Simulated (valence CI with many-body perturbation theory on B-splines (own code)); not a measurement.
Forbidden lines of Md⁵⁹⁺

Calculated by valence CI with perturbative core correlation (CI+MBPT): six valence electrons over a frozen Dirac-Fock core [Kr], a basis of 7 s, 7 p, 8 d, 6 f, 4 g, 1 h functions for each j, with the one-electron correlation potential Σ1 (screened to all orders), the two-electron term Σ2, the three-electron term Σ3, Breit, model QED; selected single and double excitations, second order for the rest, scaled by the run's own slope (own B-spline code, finite nucleus).

No measured spectrum was set against this ion. As an estimate, large intervals hold to a few tenths of a per cent, small ones and those within an open d or f shell to about a per cent. Among the levels kept, up to 680 cm⁻¹ of a level comes from second order outside the variational space, and about a tenth of that is noise between levels of different J, which matters for small intervals. The list stops below the first excitations out of the core. Only levels of the ground parity were solved; by the run's estimate the other parity begins above the list, which can be wrong where configurations are misplaced.

Lines 1 to 50 of 86 in falling wavelength, among levels below 1740000 cm⁻¹, chosen from the decays that carry over 1 % of a level's rate. Wavelengths and rates use the calculated energies. Electric multipoles are in the length gauge with retardation, E1 and E2 with the static RPA response of the core. M1 uses the relativistic operator with retardation. S is in atomic units (e²a₀⁴ for E2 and M2, e²a₀⁶ for E3), for M1 in squared Bohr magnetons. Weak lines are less certain than strong ones. Lines between different terms over intervals too small for the method are left out, as are lines whose strength nearly cancels. The highest levels of a list are the least certain.

Levels are named by their leading jj configuration (3d3/2^4 stands for four electrons in 3d with j = 3/2), which in mixed levels can hold well under half, so a name can repeat and another be missing. Letters in brackets count levels of one name in rising energy.

```tsv
λ vac (nm)	Upper	Lower	Type	A (s⁻¹)	S (a.u.)
265.0	(4d3/2^4 4d5/2^2) J=2	(4d3/2^4 4d5/2^2) J=4	E2	1.17e-02	6.86e-03
103.1	(4d3/2^3 4d5/2^3) J=0	(4d3/2^3 4d5/2^3) J=1 [a]	M1	1.08e+04	4.41e-01
103.1	(4d3/2^4 4d5/2^2) J=0	(4d3/2^4 4d5/2^2) J=2	E2	5.13e+00	5.32e-03
89.90	(4d3/2^3 4d5/2^3) J=4 [b]	(4d3/2^3 4d5/2^3) J=5	M1	1.31e+03	3.17e-01
65.73	(4d3/2^3 4d5/2^3) J=4 [b]	(4d3/2^3 4d5/2^3) J=4 [a]	M1	3.90e+03	3.69e-01
62.47	(4d3/2^3 4d5/2^3) J=2 [b]	(4d3/2^3 4d5/2^3) J=3 [a]	M1	7.63e+03	3.45e-01
17.28	(4d3/2^2 4d5/2^4) J=2 [a]	(4d3/2^3 4d5/2^3) J=1 [b]	M1	3.18e+05	3.04e-01
16.93	(4d3/2^2 4d5/2^4) J=0	(4d3/2^3 4d5/2^3) J=1 [b]	M1	7.08e+05	1.27e-01
16.86	(4d3/2^3 4d5/2^3) J=1 [a]	(4d3/2^4 4d5/2^2) J=0	M1	1.36e+06	7.26e-01
16.53	(4d3/2^2 4d5/2^4) J=4 [a]	(4d3/2^3 4d5/2^3) J=4 [b]	M1	2.51e+05	3.78e-01
16.39	(4d3/2^2 4d5/2^4) J=3 [a]	(4d3/2^3 4d5/2^3) J=2 [b]	M1	4.29e+05	4.90e-01
16.37	(4d3/2^2 4d5/2^4) J=3 [a]	(4d3/2^3 4d5/2^3) J=3 [c]	M1	2.14e+05	2.43e-01
15.92	(4d3/2^2 4d5/2^4) J=5	(4d3/2^3 4d5/2^3) J=4 [b]	M1	1.21e+06	2.00e+00
15.51	(4d3/2^2 4d5/2^4) J=2 [a]	(4d3/2^3 4d5/2^3) J=3 [b]	M1	2.10e+05	1.45e-01
15.29	(4d3/2^2 4d5/2^4) J=3 [b]	(4d3/2^3 4d5/2^3) J=2 [b]	M1	3.36e+05	3.11e-01
15.25	(4d3/2^2 4d5/2^4) J=1	(4d3/2^3 4d5/2^3) J=2 [b]	M1	1.67e+06	6.57e-01
15.17	(4d3/2^2 4d5/2^4) J=3 [b]	(4d3/2^3 4d5/2^3) J=4 [b]	M1	1.98e+06	1.79e+00
15.05	(4d3/2^2 4d5/2^4) J=1	(4d3/2^3 4d5/2^3) J=1 [b]	M1	1.65e+06	6.26e-01
15.01	(4d3/2^3 4d5/2^3) J=3 [a]	(4d3/2^4 4d5/2^2) J=2	M1	2.36e+06	2.07e+00
14.85	(4d3/2^2 4d5/2^4) J=4 [b]	(4d3/2^3 4d5/2^3) J=3 [c]	M1	3.06e+05	3.34e-01
14.82	(4d3/2^2 4d5/2^4) J=4 [a]	(4d3/2^3 4d5/2^3) J=3 [b]	M1	5.44e+05	5.91e-01
14.76	(4d3/2^2 4d5/2^4) J=2 [b]	(4d3/2^3 4d5/2^3) J=2 [b]	M1	2.26e+05	1.35e-01
14.76	(4d3/2^2 4d5/2^4) J=4 [b]	(4d3/2^3 4d5/2^3) J=4 [b]	M1	8.58e+04	9.21e-02
14.60	(4d3/2^2 4d5/2^4) J=3 [a]	(4d3/2^3 4d5/2^3) J=3 [b]	M1	6.76e+05	5.46e-01
14.58	(4d3/2^2 4d5/2^4) J=2 [b]	(4d3/2^3 4d5/2^3) J=1 [b]	M1	1.18e+05	6.79e-02
14.49	(4d3/2^3 4d5/2^3) J=1 [a]	(4d3/2^4 4d5/2^2) J=2	M1	8.68e+06	2.94e+00
14.41	(4d3/2^2 4d5/2^4) J=3 [a]	(4d3/2^3 4d5/2^3) J=2 [a]	M1	1.80e+06	1.40e+00
14.39	(4d3/2^2 4d5/2^4) J=1	(4d3/2^3 4d5/2^3) J=0	M1	2.08e+06	6.89e-01
14.21	(4d3/2^3 4d5/2^3) J=3 [a]	(4d3/2^4 4d5/2^2) J=4	M1	6.24e+06	4.64e+00
14.16	(4d3/2^2 4d5/2^4) J=2 [a]	(4d3/2^3 4d5/2^3) J=1 [a]	M1	4.05e+06	2.13e+00
14.15	(4d3/2^3 4d5/2^3) J=4 [a]	(4d3/2^4 4d5/2^2) J=4	M1	7.48e+06	7.07e+00
13.97	(4d3/2^2 4d5/2^4) J=4 [a]	(4d3/2^3 4d5/2^3) J=5	M1	1.84e+06	1.67e+00
13.93	(4d3/2^2 4d5/2^4) J=0	(4d3/2^3 4d5/2^3) J=1 [a]	M1	1.85e+07	1.85e+00
13.88	(4d3/2^3 4d5/2^3) J=1 [b]	(4d3/2^4 4d5/2^2) J=0	M1	3.44e+06	1.02e+00
13.72	(4d3/2^2 4d5/2^4) J=3 [b]	(4d3/2^3 4d5/2^3) J=3 [b]	M1	3.47e+06	2.33e+00
13.70	(4d3/2^2 4d5/2^4) J=2 [a]	(4d3/2^3 4d5/2^3) J=3 [a]	M1	1.25e+07	5.94e+00
13.61	(4d3/2^2 4d5/2^4) J=2 [c]	(4d3/2^3 4d5/2^3) J=2 [b]	M1	3.95e+06	1.85e+00
13.59	(4d3/2^2 4d5/2^4) J=2 [c]	(4d3/2^3 4d5/2^3) J=3 [c]	M1	3.52e+06	1.64e+00
13.58	(4d3/2^2 4d5/2^4) J=5	(4d3/2^3 4d5/2^3) J=6	M1	4.14e+06	4.23e+00
13.55	(4d3/2^2 4d5/2^4) J=3 [b]	(4d3/2^3 4d5/2^3) J=2 [a]	M1	2.33e+06	1.50e+00
13.53	(4d3/2^2 4d5/2^4) J=5	(4d3/2^3 4d5/2^3) J=5	M1	2.11e+06	2.12e+00
13.52	(4d3/2^2 4d5/2^4) J=1	(4d3/2^3 4d5/2^3) J=2 [a]	M1	1.55e+06	4.27e-01
13.47	(4d3/2^3 4d5/2^3) J=2 [a]	(4d3/2^4 4d5/2^2) J=2	M1	4.70e+06	2.13e+00
13.45	(4d3/2^2 4d5/2^4) J=2 [c]	(4d3/2^3 4d5/2^3) J=1 [b]	M1	1.94e+06	8.75e-01
13.38	(4d3/2^2 4d5/2^4) J=4 [b]	(4d3/2^3 4d5/2^3) J=3 [b]	M1	1.05e+06	8.39e-01
13.38	(4d3/2^3 4d5/2^3) J=5	(4d3/2^4 4d5/2^2) J=4	M1	1.64e+06	1.60e+00
13.32	(4d3/2^3 4d5/2^3) J=6	(4d3/2^4 4d5/2^2) J=4	E2	1.20e+03	5.85e-04
13.31	(4d3/2^3 4d5/2^3) J=3 [b]	(4d3/2^4 4d5/2^2) J=2	M1	7.39e+05	4.52e-01
13.29	(4d3/2^2 4d5/2^4) J=2 [b]	(4d3/2^3 4d5/2^3) J=3 [b]	M1	2.07e+06	9.02e-01
13.26	(4d3/2^2 4d5/2^4) J=6	(4d3/2^3 4d5/2^3) J=6	M1	3.12e+06	3.51e+00
```

Timing: the run behind this took 18 min (wall time) on one thread of Intel Xeon at 2.3 GHz. The host was shared with other jobs, which can slow a run.
